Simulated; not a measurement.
Consider the substitution at a C–Al bond: `CB[NH][AlH][CH3]` + `N=C(O)F` → `C/N=C(/O)F` + `CB[NH][AlH2]`.

Isolated molecules relaxed with PBE0-D4/def2-TZVP; ΔE leaves out vibrations. CCSD(T)/CBS adds triple-zeta CCSD(T) − MP2 to the extrapolated MP2 energy (def2 sets, frozen cores). Functionals use def2-TZVPP. B3LYP here is the variant with VWN-RPA as its local correlation; programs differ in this. Each species was taken in one conformer, which may not be the lowest. Close contacts that the SMILES don't draw, and that count in the energies: H···Al 1.95 Å in `CB[NH][AlH2]`.

```csv
level,ΔE (kJ/mol),difference from CCSD(T)/CBS
LDA (SPW92),57.1,-19.5
revPBE-D4,68.4,-8.2
B3LYP-D4,78.2,1.6
r2SCANh-D4,73.9,-2.7
r2SCAN0-D4,74.7,-1.9
ωB97X-V,73.3,-3.3
B2PLYP,78.9,2.3
PBE-QIDH,74.0,-2.6
revPBE,72.0,-4.6
BLYP,77.8,1.2
r2SCAN,73.1,-3.5
PBE0,71.0,-5.6
r2SCANh,73.8,-2.8
r2SCAN0,74.5,-2.1
BHLYP,79.7,3.1
HF/CBS(def2),82.8,6.2
CCSD(T)/CBS,76.6,0
```

Largest T1 diagnostic among the species: 0.013.

At CCSD(T), def2-SVP lies −21.4 kJ/mol from the extrapolated value and def2-TZVPP −0.3 kJ/mol. Leaving LDA and LC-ωPBE aside and taking each functional with its dispersion term where it has one, the values, not all of them listed here, spread over 12.3 kJ/mol, from revPBE-D4 to BHLYP-D4. LDA lies −11.9 kJ/mol from PBE without D4. In def2-TZVPP, CCSD(T) changes the Hartree–Fock value by −7.4 kJ/mol (the triples alone add −2.0 kJ/mol) and MP2 changes it by −4.1 kJ/mol.

CCSD(T)/CBS has its own doubt, a few kJ/mol and more with outer-core shells, so smaller differences from it don't rank the levels.

Wall-clock times of runs on species here (6 to 14 atoms): revPBE-D4/def2-TZVPP single point (4 runs), 1.4 to 2.7 s each; PBE0-D4/def2-TZVPP single point (4 runs), 1.2 to 3.6 s each; r2SCANh-D4/def2-TZVPP single point (4 runs), 2.3 to 6.5 s each; CCSD(T)/def2-TZVPP single point (4 runs), 21 s to 6.8 min each. They ran on 2 to 4 threads of Arm Neoverse V2 (where recorded). Some hosts were shared with other jobs. The program was a development build.
